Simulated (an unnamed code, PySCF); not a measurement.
Torsion F1–Al2–Si3–H5 in AlFH4Si (SMILES [F][AlH][SiH3]); at each angle all else is relaxed with GFN2-xTB, and the levels are single points there.
Geometry at 60° (charge 0, multiplicity 1):
```xyz
7

F      2.36529    -1.26079    -0.06723
Al     1.36586     0.05396     0.01497
Si    -1.04566    -0.04120    -0.00109
H      2.24635     1.32899     0.10676
H     -1.62356    -0.81569     1.11962
H     -1.61530    -0.67035    -1.21342
H     -1.69003     1.28422     0.07879
```
Energies count from the point at 60°.

Frozen-core correlation. CBS: X⁻³ extrapolation of the correlation energy, Hartree–Fock from the larger set.

Codes used: unnamed code (Gaussian basis) for Hartree–Fock, density functionals and correlated methods; PySCF for the dispersion terms. Values without a source in brackets are computed.

Energies in meV.

| dihedral (°) | PBE-D4/def2-TZVPP | MP2/cc-pV(D+d)Z | SCS-MP2/cc-pV(D+d)Z | MP2/CBS(cc-pV(T+d)Z, cc-pV(Q+d)Z) + ΔCCSD(T)/cc-pV(T+d)Z |
|---|---|---|---|---|
| 0 | 3.3 | 3.7 | 3.6 | 3.6 |
| 20 | 2.2 | 2.5 | 2.5 | 2.5 |
| 40 | 0.8 | 0.9 | 0.9 | 0.9 |
| 60 | 0.0 | 0.0 | 0.0 | 0.0 |
| 80 | 0.7 | 0.8 | 0.8 | 0.8 |
| 100 | 2.4 | 2.7 | 2.6 | 2.6 |
| 120 | … | 4.0 | 3.9 | 3.8 |

Q: Fill in the missing entries.

A: 
- 120, PBE-D4/def2-TZVPP: 3.5

The unnamed code is an electronic-structure program.
